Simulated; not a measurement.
Species: B+. Configuration: [He] 2s2. All-electron calculation, non-relativistic Kohn-Sham, PBEsol, spin-polarised, spherical densities, point nucleus. Program: a radial shooting solver on a logarithmic mesh with Libxc functionals.

Local quantities along the radius. ELF = 1/(1 + alpha^2) is the electron localisation function; alpha = (tau - tau_W)/tau_unif compares the Pauli kinetic energy density with that of the uniform gas (summed over spins); 4 pi r^2 rho is in e/bohr; r v_xc is r times the local exchange-correlation potential of spin up (hartree bohr); -r V(r) is the screened charge that the Kohn-Sham potential of spin up presents (atomic units).

r (bohr)    ELF       alpha  4 pi r^2 rho    r v_xc  -r V(r)
0.01116   1.000   1.300e-06        0.1015  -0.05912    4.938
0.01363   1.000   1.996e-06        0.1478  -0.06880    4.921
0.01679   1.000   3.140e-06        0.2171  -0.08091    4.899
0.0205    1.000   4.893e-06        0.3120  -0.09487    4.873
0.02525   1.000   7.841e-06        0.4511   -0.1122    4.840
0.03083   1.000  0.00001249        0.6364   -0.1319    4.800
0.03766   1.000  0.00002018        0.8868   -0.1549    4.752
0.04637   1.000  0.00003388         1.233   -0.1828    4.690
0.05664   1.000  0.00005701         1.661   -0.2135    4.618
0.06973   1.000   0.0001007         2.211   -0.2496    4.527
0.08517   1.000   0.0001801         2.831   -0.2878    4.423
0.1049    1.000   0.0003437         3.536   -0.3306    4.296
0.1281    1.000   0.0006726         4.202   -0.3731    4.155
0.1577    1.000    0.001441         4.773   -0.4164    3.989
0.1926    1.000    0.003230         5.080   -0.4541    3.814
0.2371    1.000    0.008234         5.021   -0.4846    3.619
0.2896    0.999     0.02268         4.543   -0.5005    3.423
0.3566    0.994     0.07505         3.662   -0.4968    3.210
0.4356    0.929      0.2769         2.629   -0.4699    2.995
0.532     0.433       1.145         1.674   -0.4291    2.775
0.655     0.053       4.212         1.013   -0.3933    2.553
0.8       0.029       5.756        0.7959   -0.3060    2.277
0.985     0.208       1.949        0.9137   -0.4607    2.221
1.203     0.885      0.3603         1.130   -0.5439    2.098
1.481     0.997     0.05305         1.219   -0.6152    1.970
1.809     1.000    0.007764         1.063   -0.6370    1.837
2.228     1.000   0.0009190        0.7142   -0.5924    1.683
2.721     1.000  0.00009590        0.3697   -0.4832    1.517
3.35      1.000   6.596e-06        0.1351   -0.3854    1.395
4.091     1.000   3.261e-07       0.03597   -0.3272    1.329
5.037     1.000   8.139e-09      0.005785   -0.2227    1.223
6.153     1.000   1.199e-10     0.0005896   -0.1163    1.116

On this mesh the ELF has minima near r = 0.73 bohr, which separate the shells.

Self-consistent cycle (total energy in hartree, residual of the potential): 1: -24.125044, 9e-01; 2: -24.146444, 6e-01; 3: -24.162979, 2e-02; 4: -24.163004, 3e-03; 5: -24.163004, 4e-04; 6: -24.163004, 2e-05; 7: -24.163004, 4e-06; 8: -24.163004, 1e-07; 9: -24.163004, 7e-08; 10: -24.163004, 4e-08; 11: -24.163004, 1e-09.

Timing: the run behind this took 0.05 s on one thread of Arm Neoverse V2. The host was shared with other jobs, which can slow a run.
